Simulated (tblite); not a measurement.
Parent: `[CH3:1][C:2]([CH3:3])([CH2:4][SH:5])[SiH2:6][F:7]` with C1–C2–C4–S5 -174°, C2–C4–S5–H 83°, C1–C2–Si6–F7 -46°, C4H11FSSi.

Structures optimised with GFN2-xTB, isolated species. One conformer each, not checked by frequencies here.

```
coordinate of the parent    value
                   C1–C2  1.533 Å
                   C2–C3  1.531 Å
                   C2–C4  1.528 Å
                   C4–S5  1.828 Å
                  C2–Si6  1.917 Å
                  Si6–F7  1.611 Å
                C1–C2–C3   109.0°
                C1–C2–C4   107.5°
               C1–C2–Si6   109.8°
                C3–C2–C4   109.1°
               C3–C2–Si6   110.0°
               C4–C2–Si6   111.4°
                C2–C4–S5   114.0°
               C2–Si6–F7   106.1°
```

Question: How does the shared frame change in `[CH3:1][S:2][Si@@H:3]([F:4])[C:5]([CH3:6])([CH3:7])[CH2:8][SH:9]` with C1–S2–Si3–F4 43°, S2–Si3–C5–C6 171°, Si3–C5–C8–S9 50°, C5–C8–S9–H -92°, C5H13FS2Si? Atoms pair as C1 = C7, C2 = C5, C3 = C6, C4 = C8, S5 = S9, Si6 = Si3, F7 = F4 (parent first).

Answer: 
| parent | relative | value in the relative | change |
| --- | --- | --- | --- |
| C1–C2 | C7–C5 | 1.533 Å | 0.000 |
| C2–C3 | C5–C6 | 1.528 Å | -0.003 |
| C2–C4 | C5–C8 | 1.527 Å | -0.001 |
| C4–S5 | C8–S9 | 1.829 Å | +0.001 |
| C2–Si6 | C5–Si3 | 1.906 Å | -0.011 |
| Si6–F7 | Si3–F4 | 1.621 Å | +0.010 |
| C1–C2–C3 | C7–C5–C6 | 109.4° | +0.4 |
| C1–C2–C4 | C7–C5–C8 | 108.2° | +0.7 |
| C1–C2–Si6 | C7–C5–Si3 | 110.4° | +0.6 |
| C3–C2–C4 | C6–C5–C8 | 109.4° | +0.3 |
| C3–C2–Si6 | C6–C5–Si3 | 108.9° | -1.1 |
| C4–C2–Si6 | C8–C5–Si3 | 110.5° | -0.9 |
| C2–C4–S5 | C5–C8–S9 | 112.7° | -1.3 |
| C2–Si6–F7 | C5–Si3–F4 | 107.1° | +1.0 |

Of the parent's bonds, C2–Si6 and Si6–F7 change most and about equally (-0.011 to +0.010 Å). Bonds of the relative outside the shared frame: C1–S2 1.817, S2–Si3 2.141 Å. Point group C1 → C1.

Question: How does the shared frame change in `[CH3:1][Si@H:2]([F:3])[C:4]([CH3:5])([CH3:6])[CH2:7][SH:8]` with C1–Si2–C4–C5 -64°, Si2–C4–C7–S8 179°, C4–C7–S8–H 76°, C5H13FSSi? Atoms pair as C1 = C5, C2 = C4, C3 = C6, C4 = C7, S5 = S8, Si6 = Si2, F7 = F3 (parent first).

Answer: 
```csv
parent,relative,value in the relative,change
C1–C2,C5–C4,1.530 Å,-0.003
C2–C3,C4–C6,1.532 Å,+0.001
C2–C4,C4–C7,1.528 Å,0.000
C4–S5,C7–S8,1.834 Å,+0.006
C2–Si6,C4–Si2,1.922 Å,+0.005
Si6–F7,Si2–F3,1.623 Å,+0.012
C1–C2–C3,C5–C4–C6,109.2°,+0.2
C1–C2–C4,C5–C4–C7,109.5°,+2.0
C1–C2–Si6,C5–C4–Si2,110.6°,+0.8
C3–C2–C4,C6–C4–C7,110.1°,+1.0
C3–C2–Si6,C6–C4–Si2,110.3°,+0.3
C4–C2–Si6,C7–C4–Si2,107.2°,-4.2
C2–C4–S5,C4–C7–S8,115.3°,+1.3
C2–Si6–F7,C4–Si2–F3,105.8°,-0.3
```

Of the parent's bonds, Si6–F7 changes most (+0.012 Å). Bonds of the relative outside the shared frame: C1–Si2 1.889 Å. Point group C1 → C1.

Question: How does the shared frame change in `[CH3:1][C:2]([CH3:3])([CH2:4][SH:5])[Si@@H:6]([F:7])[S:8][SiH3:9]` with C1–C2–C4–S5 -59°, C2–C4–S5–H 79°, C1–C2–Si6–F7 -177°, C2–Si6–S8–Si9 -170°, C4H13FS2Si2? Atoms pair as C1 = C1, C2 = C2, C3 = C3, C4 = C4, S5 = S5, Si6 = Si6, F7 = F7 (parent first).

Answer: 
```
   parent   relative  value in the relative  change
    C1–C2      C1–C2                1.530 Å  -0.003
    C2–C3      C2–C3                1.528 Å  -0.003
    C2–C4      C2–C4                1.530 Å  +0.002
    C4–S5      C4–S5                1.832 Å  +0.004
   C2–Si6     C2–Si6                1.908 Å  -0.009
   Si6–F7     Si6–F7                1.618 Å  +0.007
 C1–C2–C3   C1–C2–C3                 109.4°    +0.4
 C1–C2–C4   C1–C2–C4                 110.5°    +3.0
C1–C2–Si6  C1–C2–Si6                 109.6°    -0.2
 C3–C2–C4   C3–C2–C4                 109.7°    +0.6
C3–C2–Si6  C3–C2–Si6                 109.4°    -0.6
C4–C2–Si6  C4–C2–Si6                 108.2°    -3.2
 C2–C4–S5   C2–C4–S5                 114.6°    +0.6
C2–Si6–F7  C2–Si6–F7                 108.9°    +2.8
```

Of the parent's bonds, C2–Si6 changes most (-0.009 Å). Bonds of the relative outside the shared frame: Si6–S8 2.132, S8–Si9 2.155 Å. Point group C1 → C1.

The numbers are calculated, not measured.

Time and hardware: 4 timed runs behind this (GFN2-xTB geometry optimisation; inputs of 18 to 22 atoms) took 0.84 to 2.7 s of wall time each, on one thread of Arm Neoverse N1. The hosts were shared with other jobs, which can slow a run.
